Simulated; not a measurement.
Consider the substitution at a C–S bond: `FBSCF` + `CSS` → `CSSCF` + `FBS`.

Program: an electronic-structure code. Geometries: PBE0-D4/def2-TZVP. ΔE: electronic, gas phase. CCSD(T)/CBS is the MP2 limit (def2-TZVPP, def2-QZVPP) plus CCSD(T) − MP2 in def2-TZVPP, frozen cores. This one scheme is used for every species. DFT in def2-TZVPP. B3LYP here is the variant with VWN-RPA as its local correlation; programs differ in this. Each species was taken in one conformer, which may not be the lowest.

```csv
level,ΔE (kJ/mol),difference from CCSD(T)/CBS
PBE-D4,-20.5,-1.2
r2SCAN-D4,-20.3,-1.0
B3LYP-D4,-19.4,-0.1
ωB97X-V,-18.7,0.6
ωB97M-V,-19.0,0.3
B2PLYP,-18.8,0.5
PBE,-19.1,0.2
PBE0,-18.1,1.2
HF/def2-TZVPP,-14.7,4.6
MP2/def2-TZVPP,-21.1,-1.8
CCSD/def2-TZVPP,-18.0,1.3
MP2/def2-QZVPP,-21.1,-1.8
SCS-MP2/def2-QZVPP,-19.1,0.2
HF/CBS(def2),-14.5,4.8
MP2/CBS(def2),-21.3,-2.0
CCSD/CBS(def2),-18.1,1.2
CCSD(T)/CBS,-19.3,0
```

Largest T1 diagnostic among the species: 0.014.

In def2-TZVPP, CCSD(T) changes the Hartree–Fock value by −4.4 kJ/mol (the triples alone add −1.1 kJ/mol) and MP2 changes it by −6.4 kJ/mol.

CCSD(T)/CBS has its own doubt, a few kJ/mol and more with outer-core shells, so smaller differences from it don't rank the levels.

Wall times of runs on species here (5 to 10 atoms): PBE-D4/def2-TZVPP single point (4 runs), 0.7 to 3.1 s each on 2 to 4 threads; CCSD(T)/def2-QZVPP single point, 3.1 min on 2 threads. The processor was Arm Neoverse V1 (where recorded). Some hosts were shared, so the times are rough. The program was a development build.
